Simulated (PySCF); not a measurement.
The multiplicity was assumed; other spin states weren't computed. def2 core potentials replace the inner electrons of W.

Delta-SCF ions had no search for a lower state. Excitations are Tamm–Dancoff values on a coarser integration grid. The basis has no diffuse functions, so Rydberg states are missing or too high.

# W2O6 started as a ring (charge 0, multiplicity 1)

All values below come from TPSSh-D3(BJ)/def2-SVP // PBE-D3(BJ)/def2-SVP (PySCF 2.14.0).

```
Item                                                                             Result
------------------------------------------------  -------------------------------------
HOMO                                                                           -8.95 eV
dipole moment                                                                 0.000 e·Å
LUMO                                                                           -5.50 eV
HOMO–LUMO gap                                                                   3.45 eV
S1 excitation (TDA)                                                             2.90 eV
S1 oscillator strength                                                            0.000
T1 excitation (TDA)                                                             2.83 eV
S1–T1 gap (TDA)                                                                 0.07 eV
vertical ionisation energy (Delta-SCF)                                         11.24 eV
adiabatic ionisation energy (no zero-point term)                               11.22 eV
hole reorganisation energy (four-point)                                        0.050 eV
vertical electron affinity (Delta-SCF)                                          3.30 eV
adiabatic electron affinity (no zero-point term)                                3.35 eV
electron reorganisation energy (four-point)                                     226 meV
total energy                                                               -585.5003 Ha
cost                                              about 7 core-minutes (a rough figure)
```

Bonded distances (Å): W1–W2 2.910, W1–O3 1.943, W1–O4 1.943, W1–O5 1.725, W1–O6 1.725, W2–O3 1.943, W2–O4 1.943, W2–O7 1.725, W2–O8 1.725. Angles (°): W2–W1–O3 41.5, W2–W1–O4 41.5, W2–W1–O5 125.2, W2–W1–O6 125.2, O3–W1–O4 83.0, O3–W1–O5 115.6, O3–W1–O6 115.6, O4–W1–O5 115.6, O4–W1–O6 115.6, O5–W1–O6 109.6, W1–W2–O3 41.5, W1–W2–O4 41.5, W1–W2–O7 125.2, W1–W2–O8 125.2, O3–W2–O4 83.0, O3–W2–O7 115.6, O3–W2–O8 115.6, O4–W2–O7 115.6, O4–W2–O8 115.6, O7–W2–O8 109.6, W1–O3–W2 97.0, W1–O4–W2 97.0.
